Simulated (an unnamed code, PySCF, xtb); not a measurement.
Gas-phase reaction R1 + R2 → P1, each structure at its B3LYP-D3(BJ)/def2-SVP stationary point, reached from a drawn start (curvature not checked).
R1, FH9O3Si4 (SMILES F[Si](O[SiH3])(O[SiH3])O[SiH3]) (charge 0, multiplicity 1):
```tsv
atom	x (Å)	y (Å)	z (Å)
F	0.8727	0.4463	-2.3614
Si	0.3231	0.1649	-0.8744
O	-0.5138	1.4739	-0.3745
Si	-0.3748	2.7842	0.6537
O	-0.6473	-1.1468	-0.9200
Si	-2.2657	-1.5587	-0.8538
O	1.5992	-0.1045	0.1069
Si	2.3863	-1.3552	0.8880
H	-1.6129	3.5940	0.5159
H	0.8132	3.6033	0.2864
H	-0.2354	2.3107	2.0594
H	-3.0121	-0.8948	-1.9581
H	-2.3575	-3.0349	-0.9934
H	-2.8407	-1.1402	0.4555
H	3.5508	-0.7732	1.6037
H	2.8500	-2.3686	-0.0993
H	1.4651	-2.0004	1.8650
```
P1, FH11O4Si4 (SMILES F[Si](O[SiH3])(O[SiH3])O[SiH3].O) (charge 0, multiplicity 1):
```xyz
20

F      0.44710    -0.58099    -2.18710
Si     0.13943    -0.04975    -0.68854
O      0.12472     1.56507    -0.72400
Si    -0.08525     2.93650     0.22344
O     -1.30725    -0.69187    -0.24556
Si    -2.55608    -1.55563    -0.95769
O      1.31949    -0.65622     0.28129
Si     2.76783    -1.48425     0.10931
H     -1.45801     2.99238     0.78535
H      0.08941     4.07813    -0.71836
H      0.96024     3.02541     1.27340
H     -2.07045    -2.89882    -1.37656
H     -3.61921    -1.69891     0.07094
H     -3.08080    -0.81883    -2.13915
H      3.35997    -1.59927     1.46753
H      3.68529    -0.73175    -0.78836
H      2.51459    -2.83974    -0.45103
O     -0.43970     0.71933     2.14039
H     -1.13909     0.13468     1.81084
H      0.34758     0.15453     2.11385
```
R2, H2O (SMILES O) (charge 0, multiplicity 1):
```xyz
3

O      0.000     0.000     0.401
H      0.000     0.757    -0.200
H      0.000    -0.757    -0.200
```

```tsv
level	reaction energy (kJ/mol)
GFN2-xTB	-26.4
HF/cc-pV(T+d)Z	0.4
SVWN5/def2-TZVPP	-44.9
PBE-D3(BJ)/def2-TZVPP	-24.9
r2SCAN/def2-TZVPP	-22.4
r2SCAN-D3(BJ)/def2-TZVPP	-25.6
r2SCAN-D4/def2-TZVPP	-25.3
B3LYP-D4/def2-TZVPP	-21.7
wB97X-V/def2-TZVPP	-22.9
wB97M-V/def2-TZVPP	-26.0
MP2/cc-pV(T+d)Z	-25.5
SCS-MP2/cc-pV(T+d)Z	-20.2
CCSD/cc-pV(D+d)Z	-38.6
CCSD(T)/cc-pV(D+d)Z	-42.1
```

P less R. No zero-point or thermal terms. One arrangement of each flexible species, with no search for the lowest. No counterpoise correction.

Correlated levels freeze the cores.

The values were computed with the unnamed code (Gaussian basis) for Hartree–Fock, density functionals and correlated methods; PySCF for the D3/D4 terms; xtb for the GFN methods. All values are computed, each at the level named.

The unnamed code is a first-principles code.
